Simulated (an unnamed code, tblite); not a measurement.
Spin states of Ru(C5H4Me)(CO)2(CHO) (C9H8O3Ru), formally d⁶, each relaxed with PBE-D4/def2-SVP in the unnamed code. Electronic energies in the gas phase.

In the def2 sets Ru takes a core potential; there is no spin–orbit coupling. The xTB rows come from tblite. Correlated methods freeze 12 core orbitals; core or outer-core shells of Ru are correlated, in sets that lack core-valence functions. The rows differ in basis, and correlated rows in double-zeta sets carry the largest basis error.

Singlet geometry:

```xyz
21

Ru   -0.277    0.251   -0.806
C     0.836   -0.401    1.146
C     1.733   -1.592    1.295
C     1.236    0.937    0.849
C     0.059    1.776    0.873
C    -1.061    0.963    1.229
C    -0.599   -0.386    1.364
H     1.229   -2.526    0.979
H     2.026   -1.717    2.359
H     2.660   -1.480    0.701
H     2.259    1.265    0.629
H     0.038    2.859    0.695
H    -2.102    1.293    1.325
H    -1.217   -1.252    1.628
C     0.016   -1.315   -1.772
O     0.237   -2.311   -2.336
C     0.202    1.307   -2.259
O     0.539    1.986   -3.146
C    -2.232    0.138   -1.464
O    -3.132   -0.293   -0.775
H    -2.452    0.497   -2.516
```

Triplet geometry:

```xyz
21

Ru   -0.630    0.292   -0.613
C     1.176   -0.127    0.986
C     2.535    0.477    0.846
C     0.030    0.478    1.616
C    -1.070   -0.462    1.588
C    -0.646   -1.585    0.840
C     0.724   -1.364    0.428
H     3.074    0.056   -0.024
H     3.147    0.282    1.752
H     2.476    1.576    0.710
H     0.028    1.448    2.129
H    -2.062   -0.311    2.031
H    -1.261   -2.454    0.578
H     1.342   -2.069   -0.141
C     0.641    1.245   -1.836
O     0.783    1.670   -2.924
C    -1.940    1.609   -0.770
O    -2.762    2.435   -0.818
C    -1.708   -0.889   -1.810
O    -2.380   -1.887   -1.730
H    -1.496   -0.421   -2.838
```

Run but left out: HF/STO-3G (triplet: ⟨S²⟩ 2.38, where a pure state has 2.00).

Only these spin states were relaxed. A quintet, which d6 allows, wasn't run and may lie lower.

Second-order perturbation terms are unreliable where d shells bring near-degenerate states, and here MP2/def2-SVP lies more than 0.4 eV from the median of the functionals without such a term.

```
                level  triplet − singlet (kJ/mol)  lowest of these                                   remarks
             GFN1-xTB                       196.8          singlet                                         –
             GFN2-xTB                       216.8          singlet                                         –
          HF/def2-SVP                       211.2          singlet  test for broken spin undecided (singlet)
LDA (SPW92)/def2-TZVP                       229.1          singlet                                         –
     PBE-D4/def2-TZVP                       212.4          singlet                                         –
    BLYP-D4/def2-TZVP                       201.8          singlet                                         –
  r2SCAN-D4/def2-TZVP                       213.5          singlet                                         –
    PBE0-D4/def2-TZVP                       229.3          singlet                                         –
         MP2/def2-SVP                       308.2          singlet  test for broken spin undecided (singlet)
```

```json
{"state": "singlet", "donor atoms": "8", "mean metal–ligand distance (Å)": "2.168", "range (Å)": "1.86–2.35", "Mulliken spin on the metal (PBE0)": "0"}
{"state": "triplet", "donor atoms": "8", "mean metal–ligand distance (Å)": "2.221", "range (Å)": "1.86–2.45", "Mulliken spin on the metal (PBE0)": "0.94"}
```

⟨S²⟩ at PBE0-D4/def2-TZVP: singlet 0.00 (pure 0.00), triplet 2.02 (pure 2.00).

Change of the triplet − singlet gap on mixing in exact exchange, in kJ/mol: PBE to PBE0 (25 % exact exchange) 16.9.

The xTB methods have no spin-polarisation term.

Time and hardware: timed runs behind this (inputs of 21 atoms), wall time on Arm Neoverse V1. Among them: MP2/def2-SVP single point in the unnamed code (2 runs), 9 to 21 s each on 4 threads; PBE-D4/def2-TZVP single point in the unnamed code (2 runs), 13 to 25 s each on 4 threads; r2SCAN-D4/def2-TZVP single point in the unnamed code (2 runs), 26 to 50 s each on 4 threads; PBE0-D4/def2-TZVP single point in the unnamed code (2 runs), 26 to 55 s each on 4 threads; PBE-D4/def2-SVP relaxation in the unnamed code (2 runs), 59 s to 4.3 min each on 4 threads. Each time covers all that its run computed. The hosts were shared with other jobs. The unnamed code was a development build.
